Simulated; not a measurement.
Re, 75 electrons, occupied as [Xe] 4f14 5d4.75 6s2 6p0.25 (fractional occupations, a model configuration).

Calculated with a radial shooting solver on a logarithmic mesh with Libxc functionals: Dirac Kohn-Sham, PBE, spin-unpolarised, spherical densities, finite nucleus; open shells fill j = l - 1/2 first; Fermi nuclear charge, rms radius 5.3698 fm.

Energy parts (eV):
total: -454838.04
kinetic: 514094.84
electron-nucleus: -1137628.14
Hartree: 177752.50
exchange-correlation: -9057.24

Orbitals (lengths in bohr, moments of r in powers of bohr; <r^-3> diverges for s and p1/2; r(max) is where P^2 peaks):
orbital  occ.  eigenvalue (eV)  <r^-3>   r(max)      <r^2>  small-component weight
1s1/2       2        -71532.55       -  0.01124  0.0004481                8.02e-02
2s1/2       2        -12394.64       -  0.06473   0.006820                1.82e-02
2p1/2       2        -11862.45       -  0.04802   0.004860                1.83e-02
2p3/2       4        -10422.85   17100  0.05496   0.006057                1.65e-02
3s1/2       2        -2869.741       -   0.1822    0.04448                6.01e-03
3p1/2       2        -2631.591       -   0.1705    0.04075                5.96e-03
3p3/2       4        -2318.961    3891   0.1847    0.04730                5.43e-03
3d3/2       4        -1918.085   674.2   0.1445    0.03659                5.32e-03
3d5/2       6        -1850.220   570.6   0.1485    0.03839                5.17e-03
4s1/2       2        -599.1749       -   0.4131     0.2193                1.99e-03
4p1/2       2        -499.7057       -   0.4125     0.2256                1.90e-03
4p3/2       4        -426.7760   908.6   0.4423     0.2604                1.70e-03
4d3/2       4        -263.2716   138.6   0.4382     0.2822                1.50e-03
4d5/2       6        -249.7962   114.8   0.4475     0.2952                1.45e-03
4f5/2       6         -44.0542   21.57   0.4144     0.4129                1.05e-03
4f7/2       8         -41.5431   20.53   0.4193     0.4263                1.03e-03
5s1/2       2         -85.5110       -   0.9387      1.208                4.56e-04
5p1/2       2         -55.4489       -    1.003      1.466                3.78e-04
5p3/2       4         -44.4762   134.0    1.086      1.744                3.22e-04
5d3/2       4          -6.3784   9.568    1.393      4.226                1.48e-04
5d5/2    0.75          -5.4872   7.536    1.439      4.654                1.36e-04
6s1/2       2          -6.2703       -    2.552      10.62                5.28e-05
6p1/2    0.25          -1.9451       -    3.304      21.53                2.54e-05
6p3/2       0          -1.4036   6.238    3.715      27.98                1.93e-05

The highest occupied level is 6p1/2 at -1.945 eV. The electron density at the nucleus is 1.547e+06 e/bohr^3. The density falls to 0.001 e/bohr^3 at r = 4.75 bohr. Summed over all electrons, <r^2> = 70.85 bohr^2, which gives a Langevin (diamagnetic) susceptibility term of -56.1 x 10^-6 cm^3/mol.

Cost: the run behind this took 0.2 s (wall time) on one thread (processor not recorded).
